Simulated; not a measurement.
CH3Al, SMILES `[CH][AlH2]` (charge 0, multiplicity 3).

Z-matrix (Å, degrees):
```
Al
H 1 1.5837
H 1 1.5837 2 121.57
C 1 1.8891 2 119.22 3 179.99
H 4 1.0820 3 152.47 1 -179.79
```
Charge 0, spin multiplicity 3.

Question: Give the CASSCF energy and the corrected energy for frozen-core fic-MRCISD+Q@CASSCF(2e,2o)/cc-pVTZ // PBE0-D3(BJ)/def2-TZVP.

Answer: 
A triplet with two electrons in two orbitals is a single configuration, so the natural occupations are 1.00, 1.00 by construction and CASSCF equals ROHF here. The CASSCF energy is -281.4519 Ha, the corrected energy is -281.6878 Ha and the weight of the reference comes out as 0.911.
